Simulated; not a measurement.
Results of a calculation; reference values are marked as such.
Rf3+, configuration [Rn] 5f13 6d1 7s1 (not the ground configuration).

Code: a radial shooting solver on a logarithmic mesh with Libxc functionals. Model: scalar-relativistic Kohn-Sham, SCAN, spin-polarised, spherical densities, finite nucleus; open shells are filled with parallel spins first (spin-orbit coupling, left out, can overturn this in heavy ions); meta-GGA in the generalised Kohn-Sham scheme; Fermi nuclear charge, rms radius 5.95 fm (estimated from 0.836 A^(1/3) + 0.57 fm).

Energy parts (Ry):
part                        energy
total                  -76928.4734
kinetic                 96225.8731
electron-nucleus      -199770.6840
Hartree                 27801.6021
exchange-correlation    -1185.2646

Orbitals (lengths in bohr, moments of r in powers of bohr; <r^-3> diverges for s and p1/2):
orbital  occ.  eigenvalue (Ry)   <1/r>      <r>  <r^-3>
1s up       1        -11600.86   156.3  0.01124       -
1s down     1        -11600.86   156.3  0.01124       -
2s up       1        -2284.909   36.96  0.04710       -
2s down     1        -2284.906   36.96  0.04710       -
2p up       3        -1800.557   28.36  0.04576   81730
2p down     3        -1800.553   28.36  0.04576   81730
3s up       1        -602.0719   13.41   0.1221       -
3s down     1        -602.0603   13.41   0.1221       -
3p up       3        -470.8348   11.05   0.1294   20850
3p down     3        -470.8208   11.05   0.1294   20850
3d up       5        -377.9090   10.07   0.1188    2026
3d down     5        -377.8948   10.07   0.1188    2026
4s up       1        -166.7123   5.871   0.2614       -
4s down     1        -166.7006   5.870   0.2614       -
4p up       3        -123.9940   4.970   0.2872    5844
4p down     3        -123.9841   4.970   0.2872    5844
4d up       5        -88.40913   4.469   0.2968   530.5
4d down     5        -88.39656   4.469   0.2968   530.5
4f up       7        -53.47381   4.122   0.2851   123.2
4f down     7        -53.45473   4.122   0.2851   123.2
5s up       1        -41.56158   2.732   0.5261       -
5s down     1        -41.50421   2.734   0.5258       -
5p up       3        -27.74657   2.302   0.5987    1551
5p down     3        -27.67488   2.304   0.5984    1553
5d up       5        -15.26077   1.951   0.6846   121.3
5d down     5        -15.18441   1.952   0.6845   121.4
6s up       1         -8.08980   1.176    1.137       -
6s down     1         -8.02488   1.178    1.133       -
6p up       3         -4.82449  0.9032    1.428   245.2
6p down     3         -4.73090  0.9133    1.411   251.5
5f up       7         -3.84065   1.439   0.9131   17.14
5f down     6         -3.76785   1.441   0.9111   17.16
7s up       1         -2.22562  0.4938    2.592       -
6d up       1         -2.19471  0.6181    2.030   10.79

The highest occupied level is 6d up at -29.861 eV. The density falls to 0.001 e/bohr^3 at r = 3.83 bohr. The spin density at the nucleus is 935.9 e/bohr^3 (1s 2.8, 2s -1.4, 3s -6.6, 4s 12.6, 5s -37.9, 6s -14.2, 7s 980.5).

Empty levels of this run are not shown, since the potential may be unsettled where no density lies.

Cost: the calculation behind this took 0.44 s (wall time) on one thread (processor not recorded).
